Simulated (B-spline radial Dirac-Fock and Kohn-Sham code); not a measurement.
## Electron momentum distribution of Cf¹¹⁺: Compton profiles

System: the Cf¹¹⁺ ion, [Xe] 4f14 5d10 5f5 6s2 6p2.

Input file task.json (cfg lists n, l and occupation; rrms is the nuclear radius in fm):

```json
{"items": [{
  "Z": 98,
  "q": 11,
  "cfg": [[1, 0, 2], [2, 0, 2], [2, 1, 6], [3, 0, 2], [3, 1, 6], [3, 2, 10], [4, 0, 2], [4, 1, 6], [4, 2, 10], [4, 3, 14], [5, 0, 2], [5, 1, 6], [5, 2, 10], [5, 3, 5], [6, 0, 2], [6, 1, 2]],
  "A": 251,
  "rrms": 5.8435,
  "do": ["scatter"],
  "s": [0.0, 0.05, 0.1, 0.15, 0.2, 0.25, 0.3, 0.35, 0.4, 0.45, 0.5, 0.6, 0.7, 0.8, 0.9, 1.0, 1.1, 1.2, 1.4, 1.6, 1.8, 2.0, 2.5, 3.0, 3.5, 4.0, 5.0, 6.0],
  "pz": [0, 0.1, 0.2, 0.3, 0.4, 0.5, 0.6, 0.8, 1.0, 1.2, 1.4, 1.6, 1.8, 2.0, 2.5, 3.0, 4.0, 5.0, 7.0, 10.0, 15.0, 20.0, 30.0, 40.0, 60.0, 100.0],
  "hv_scatter": [2000, 17479.3, 20000, 30000, 50000, 100000, 200000, 500000]
}]}
```

Run with: `python xray_run.py task.json out`

Model: the impulse approximation on relativistic Hartree-Fock (Dirac-Fock) wave functions, averaged over the configuration. Program: a B-spline atomic structure program. pz is in atomic units of momentum; subshell profiles are per electron, for a selection of subshells; open shells are spread over both j values by their weights.

```tsv
pz	J total	J 2s1/2	J 4f7/2	J 5p1/2	J 6p3/2
0	6.940	0.0242	0.0425	0.134	0.297
0.2	6.907	0.0242	0.0425	0.134	0.297
0.3	6.865	0.0242	0.0425	0.134	0.296
0.4	6.809	0.0242	0.0425	0.134	0.294
0.5	6.738	0.0242	0.0425	0.134	0.291
0.6	6.654	0.0242	0.0425	0.134	0.285
0.8	6.456	0.0242	0.0425	0.133	0.264
1	6.232	0.0241	0.0425	0.132	0.232
1.2	5.999	0.0241	0.0425	0.130	0.191
1.4	5.772	0.0241	0.0425	0.127	0.147
1.6	5.559	0.0240	0.0425	0.123	0.107
1.8	5.360	0.0240	0.0425	0.118	0.0743
2	5.171	0.0240	0.0425	0.112	0.0513
2.5	4.699	0.0238	0.0425	0.0929	0.0284
3	4.184	0.0237	0.0424	0.0711	0.0268
4	3.182	0.0233	0.0422	0.0340	0.0178
5	2.502	0.0227	0.0413	0.0156	0.00645
7	1.831	0.0214	0.0368	0.0107	0.00302
10	1.184	0.0189	0.0249	0.00565	0.00123
15	0.5941	0.0141	0.00885	0.00113	0.000327
20	0.3426	0.00946	0.00265	0.000943	0.000201
30	0.1405	0.00337	0.000243	0.000150	2.61e-05
40	0.06854	0.00112	2.83e-05	6.42e-05	2.20e-05
60	0.02282	0.000566	< 1e-6	4.37e-05	8.54e-06
100	0.005620	0.000376	< 1e-6	7.61e-06	< 1e-6
```

J(0) = 6.940. The 6s1/2 subshell gives the largest part, 12 %.

Mean momentum ⟨p⟩ by subshell (a.u.): 1s1/2 127, 2s1/2 44.8, 2p1/2 57.8, 2p3/2 44.5, 3s1/2 21.9, 3p1/2 26.1, 3p3/2 22.1, 3d3/2 26.5, 3d5/2 25.4, 4s1/2 11.8, 4p1/2 13.3, 4p3/2 11.7, 4d3/2 13.2, 4d5/2 12.7, 4f5/2 14.0, 4f7/2 13.8, 5s1/2 6.10, 5p1/2 6.58, 5p3/2 5.83, 5d3/2 6.08, 5d5/2 5.87, 5f5/2 5.43, 5f7/2 5.35, 6s1/2 3.12, 6p1/2 3.27, 6p3/2 2.94.

Values without a named source are computed, but for edge energies of neutral atoms, which are taken from tables.
